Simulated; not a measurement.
Program: an electronic-structure code.

input.yaml

```yaml
crystal:
  periodic: [false, false, false]
  atoms:
    - { symbol: O, position_ang: [-1.1257, 0.3314, 1.9651] }
    - { symbol: C, position_ang: [-0.2217, 0.494, 0.9739] }
    - { symbol: C, position_ang: [-0.2813, -0.2814, -0.1257] }
    - { symbol: O, position_ang: [-1.1944, -1.21, -0.2375] }
    - { symbol: Si, position_ang: [1.0041, -0.1914, -1.4942] }
    - { symbol: H, position_ang: [-0.9737, 1.0438, 2.6489] }
    - { symbol: H, position_ang: [0.5513, 1.2615, 1.1824] }
    - { symbol: H, position_ang: [-1.7752, -1.0994, 0.5666] }
    - { symbol: H, position_ang: [2.0032, 0.8899, -1.113] }
    - { symbol: H, position_ang: [0.3578, 0.175, -2.7426] }
    - { symbol: H, position_ang: [1.721, -1.4705, -1.6034] }
basis:
  gaussian: { orbitals: def2-SVP }
hamiltonian:
  xc: r2scan
neb:
  order_check: false
  images: 0
  f_tol: 0.03
  max_iterations: 8
  initial_path: idpp
  final_atoms:
    - { symbol: O, position_ang: [-1.1257, 0.3314, 1.9651] }
    - { symbol: C, position_ang: [-0.2217, 0.494, 0.9739] }
    - { symbol: C, position_ang: [-0.2813, -0.2814, -0.1257] }
    - { symbol: O, position_ang: [-1.1944, -1.21, -0.2375] }
    - { symbol: Si, position_ang: [1.0041, -0.1914, -1.4942] }
    - { symbol: H, position_ang: [-0.9737, 1.0438, 2.6489] }
    - { symbol: H, position_ang: [0.5513, 1.2615, 1.1824] }
    - { symbol: H, position_ang: [-1.7752, -1.0994, 0.5666] }
    - { symbol: H, position_ang: [1.67139, -1.5549, -1.58545] }
    - { symbol: H, position_ang: [2.00347, 0.80703, -1.1553] }
    - { symbol: H, position_ang: [0.35624, 0.09733, -2.78218] }
```

Run as:

```bash
$ dft run input.yaml --threads 2 --pin off --max-ram 3072MiB --backend cpu --events-out ev --progress --plain --runs-dir out
```

Problem. What happens when this is run?

Solution. The input was rejected before any iteration.

```
Error: invalid value for `neb.images`: must be ≥ 1; got 0
```

Cost: the r2SCAN/def2-SVP path search behind this (11 atoms in its input) lasted 0.03 s of wall time on 2 threads of Intel Xeon Platinum 8488C (Sapphire Rapids). The host was shared with other jobs. The program was a development build.
